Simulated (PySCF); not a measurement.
Geometry (Å), X unknown:
| atom | x | y | z |
| --- | --- | --- | --- |
| X1 | 0.00 | -0.01 | -2.25 |
| P2 | 0.00 | 0.00 | 0.12 |
| C3 | -0.98 | 1.34 | 0.88 |
| C4 | -0.69 | -1.52 | 0.89 |
| C5 | 1.64 | 0.17 | 0.89 |
| H6 | -0.96 | 1.28 | 1.98 |
| H7 | -2.02 | 1.28 | 0.53 |
| H8 | -0.58 | 2.31 | 0.56 |
| H9 | -1.73 | -1.65 | 0.56 |
| H10 | -0.11 | -2.39 | 0.55 |
| H11 | -0.65 | -1.46 | 1.99 |
| H12 | 2.29 | -0.66 | 0.57 |
| H13 | 2.11 | 1.11 | 0.56 |
| H14 | 1.57 | 0.16 | 1.99 |
| C15 | 0.02 | -0.01 | -4.29 |
| N16 | 0.04 | 0.01 | -5.45 |

Total charge 0, multiplicity 1, PBE0-D3(BJ)/def2-SVP geometry.

GIAO shieldings of the other atoms, PBE0, x2c-TZVPall-2c with free s on X and pcSseg-1 elsewhere, two-component X2C with screened spin–orbit coupling, gas phase (PySCF).

```csv
atoms,spin-free (ppm),with spin–orbit (ppm)
N16,-86.4,-86.0
C3/C4/C5,168.2,169.0
C15,48.6,43.4
H6/H7/H8/H9/H10/H11/H12/H13/H14,30.00,29.98
```

The difference holds spin–orbit coupling.

Q: What is X, and roughly what is its own shielding with spin–orbit coupling?

A: X is silver (Ag); σ = 4037 ppm at X1. The compound is Ag(PMe3)(CN) (C[P](C)(C)->[Ag][C]#N, C4H9AgNP).

Of two timed runs behind this (inputs of 16 atoms), the shorter took 1.7 min of wall time and the longer 6.4 min, on one thread of Arm Neoverse V1. The hosts were shared with other jobs, which can slow a run.
